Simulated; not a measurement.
A set of 12 reactions (redistribution), with CCSD(T)/CBS values in kJ/mol:

```csv
reaction,ΔE
`O=C=N[SiH](F)Cl` + `[F][AlH][F]` → `F[SiH2]Cl` + `O=C=[N][Al]([F])[F]`,-29.4
`O[SiH]([SiH3])S` + `O[SiH2]O[SiH2]S` → `O[SiH2][SiH](O)S` + `[SiH3]O[SiH2]S`,32.5
`C[CH2][Ga]([Cl])[Cl]` + `CC1C[SiH2]1` → `C[CH2][GaH][Cl]` + `CC1(Cl)C[SiH2]1`,182.9
`C=[CH][SnH3]` + `C[NH][GeH2][Cl]` → `C=[CH][SnH2][Cl]` + `C[NH][GeH3]`,-8.3
`COB(C)Br` + `FB1CS1` → `COB(F)Br` + `CB1CS1`,-21.3
`C=C[Si](N)(Cl)O[SiH3]` + `C[SiH](O)F` → `O[SiH](F)[SiH3]` + `C=C[Si](N)(Cl)OC`,225.3
`CN(C)P` + `O[B](F)[AlH][F]` → `[F][AlH][PH2]` + `CN(C)B(O)F`,-197.8
`CB(N)O` + `F[SiH](F)Cl` → `NB(O)Cl` + `C[SiH](F)F`,5.0
`C[SiH2]BBr` + `O=C[SeH]` → `BBr` + `C[SiH2][Se]C=O`,-81.4
`CO[Si]OC` + `[NH2][W]([OH])(=[S])=[S]` → `CO[Si]O` + `C[O][W]([NH2])(=[S])=[S]`,-26.1
`CN[SiH3]` + `[GaH2][AsH2]` → `CN[SiH2][GaH2]` + `[AsH3]`,53.2
`CO[SiH](F)[Se]C` + `C[Se][SiH2]S` → `C[Se][SiH2][Se]C` + `CO[SiH](F)S`,-1.6
```

Gas-phase electronic energies from the program, PBE0-D4/def2-TZVP geometries. CBS: MP2 limit from def2 TZ/QZ plus the TZ coupled-cluster correction, frozen cores. This one scheme is used for every species. Functionals use def2-TZVPP. B3LYP here is the variant with VWN-RPA as its local correlation; programs differ in this. Elements past krypton have def2 core potentials. For As, Br, Ga, Ge, Se, Sn, W outer-core shells are correlated without core-valence functions, which leaves a few kJ/mol of doubt a bond. Scalar relativity is left out up to krypton. One conformer a species, not always the lowest.

(1) Give the mean, mean absolute and largest difference (level minus CCSD(T)/CBS, kJ/mol) for: PBE-D4, PBE0-D4, B3LYP-D4, ωB97X-V, ωB97M-V, PBE, PBE0, MP2/def2-TZVPP, CCSD/def2-TZVPP, CCSD(T)/def2-TZVPP, HF/def2-QZVPP, SCS-MP2/def2-QZVPP, MP2/CBS(def2), CCSD/CBS(def2). (An estimate is asked.)

The largest T1 diagnostic in the set is 0.022, for `[NH2][W]([OH])(=[S])=[S]` (customary mark 0.02).

CCSD(T)/CBS is a level of theory with its own doubt, and the functionals carry their triple-zeta basis error, so these figures describe this set and don't rank the functionals.

Results:

(1) The program gave:
```json
{"level": "PBE-D4", "mean": "-1.5", "mean absolute": "7.0", "largest": "-31.3"}
{"level": "PBE0-D4", "mean": "-1.0", "mean absolute": "3.9", "largest": "-18.7"}
{"level": "B3LYP-D4", "mean": "0.3", "mean absolute": "3.1", "largest": "-8.6"}
{"level": "ωB97X-V", "mean": "0.1", "mean absolute": "3.5", "largest": "-10.8"}
{"level": "ωB97M-V", "mean": "1.0", "mean absolute": "1.8", "largest": "6.0"}
{"level": "PBE", "mean": "-1.8", "mean absolute": "6.5", "largest": "-32.5"}
{"level": "PBE0", "mean": "-1.2", "mean absolute": "3.9", "largest": "-19.9"}
{"level": "MP2/def2-TZVPP", "mean": "0.9", "mean absolute": "4.2", "largest": "10.9"}
{"level": "CCSD/def2-TZVPP", "mean": "0.6", "mean absolute": "2.5", "largest": "7.8"}
{"level": "CCSD(T)/def2-TZVPP", "mean": "0.4", "mean absolute": "2.3", "largest": "8.6"}
{"level": "HF/def2-QZVPP", "mean": "1.5", "mean absolute": "5.2", "largest": "16.5"}
{"level": "SCS-MP2/def2-QZVPP", "mean": "0.8", "mean absolute": "2.9", "largest": "9.5"}
{"level": "MP2/CBS(def2)", "mean": "0.5", "mean absolute": "3.5", "largest": "13.8"}
{"level": "CCSD/CBS(def2)", "mean": "0.3", "mean absolute": "1.2", "largest": "2.9"}
```

Wall times of runs on species here (4 to 15 atoms): PBE-D4/def2-TZVPP single point (48 runs), 0.35 to 15 s each on 2 to 8 threads, plus one NVIDIA H100 GPU for 5 of the runs; B3LYP-D4/def2-TZVPP single point (48 runs), 0.45 to 18 s each on 2 to 8 threads, plus one NVIDIA H100 GPU for 5 of the runs; B97M-V/def2-TZVPP single point (39 runs), 1 to 21 s each on 2 to 8 threads, plus one NVIDIA H100 GPU for one of the runs; MP2/def2-QZVPP single point (42 runs), 6 to 47 s each on 2 to 8 threads, plus one NVIDIA H100 GPU for 6 of the runs; PBE0-D4/def2-TZVP relaxation (48 runs), 1.4 s to 7.6 min each on 2 to 8 threads, plus one NVIDIA H100 GPU for 6 of the runs; PBE0-D4/def2-TZVP vibrational analysis (39 runs), 4.7 s to 5.7 min each on 2 to 8 threads, plus one NVIDIA H100 GPU for 2 of the runs. They ran on various AMD EPYC, Arm Neoverse and Intel Xeon processors (where recorded). Some hosts and some GPUs were shared, and the program was a development build.
